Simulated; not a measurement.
Species: Rn XLIV. Configuration: [Kr] 4d7. All-electron calculation, non-relativistic Kohn-Sham, LDA (Slater exchange, Perdew-Wang correlation), spin-unpolarised, spherical densities, point nucleus; relativity is left out, which matters for an element this heavy. Program: a radial shooting solver on a logarithmic mesh with Libxc functionals.

X-ray form factor f0, the Fourier transform of the density (f0(0) = 43):

sin(theta)/lambda (1/angstrom)  f0 (electrons)
0.05                                    42.949
0.1                                     42.798
0.15                                    42.548
0.2                                     42.202
0.25                                    41.764
0.3                                     41.239
0.4                                     39.949
0.5                                     38.387
0.6                                     36.615
0.8                                     32.705
1                                       28.719
1.25                                    24.210
1.5                                     20.579
2                                       15.841

Cost: the run behind this took 0.08 s on one thread (processor not recorded).
